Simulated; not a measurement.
Exchange energies: the exact (Fock) value of the Kohn-Sham orbitals and density-functional approximations, in hartree. Species: In+ [Kr] 4d10 5s2; Ag+ [Kr] 4d10; Eu [Xe] 4f7 6s2. Calculated with a radial shooting solver on a logarithmic mesh with Libxc functionals: non-relativistic Kohn-Sham, exchange-only PBE, spin-polarised, spherical densities, point nucleus. Every spin shell is full or empty, so the densities are truly spherical. Functionals are evaluated on that one density, not self-consistently.

\begin{tabular}{lrrr}
functional & In+ & Ag+ & Eu \\ \hline
exact & -153.496 & -143.697 & -230.241 \\
LDA & -146.02 & -136.58 & -220.58 \\
B88 & -153.57 & -143.77 & -230.69 \\
PBE & -152.88 & -143.11 & -229.70 \\
PBEsol & -150.03 & -140.41 & -225.89 \\
revPBE & -153.10 & -143.33 & -229.95 \\
RPBE & -153.18 & -143.41 & -230.05 \\
OPTX & -155.39 & -145.42 & -234.12 \\
SOGGA & -150.01 & -140.39 & -225.86 \\
APBE & -154.02 & -144.20 & -231.24 \\
revTPSS & -152.12 & -142.43 & -228.43 \\
SCAN & -153.79 & -143.98 & -230.74 \\
r2SCAN & -153.37 & -143.60 & -230.15 \\
Tao-Mo & -152.30 & -142.59 & -228.65 \\
TASK & -150.06 & -140.44 & -225.65 \\
\end{tabular}

Run times: 3 timed runs behind this took 0.2 to 0.26 s of wall time each, on one thread (processor not recorded).
